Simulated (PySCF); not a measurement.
CH₃O (SMILES C=[OH+]), charge +1, singlet, at a GFN2-xTB geometry.

Input for PySCF:
```python
from pyscf import gto, scf, dft

mol = gto.Mole()
mol.atom = '''
    O    -0.103649   -0.129330    0.589891
    C     0.111729    0.040165   -0.600830
    H     0.141939    1.016085   -1.104047
    H     0.288384   -0.857768   -1.211331
    H    -0.271502    0.635328    1.201233
'''
mol.basis = 'def2-tzvp'
mol.charge = 1
mol.spin = 0
mol.verbose = 4
mol.build()

mf = dft.RKS(mol)
mf.xc = 'pbe0'
mf.disp = 'd3bjm'
mf.kernel()
```

Task: What does this run give for the number of basis functions, Mulliken (on the basis functions themselves) charges in atom order, HOMO energy?

Result: 
```
Item                                                                                                       Value
------------------------------------------------------------------  --------------------------------------------
number of basis functions                                                                                     80
Mulliken (on the basis functions themselves) charges in atom order  O1 -0.10, C2 0.17, H3 0.24, H4 0.25, H5 0.43
HOMO energy                                                                                            -18.22 eV
```
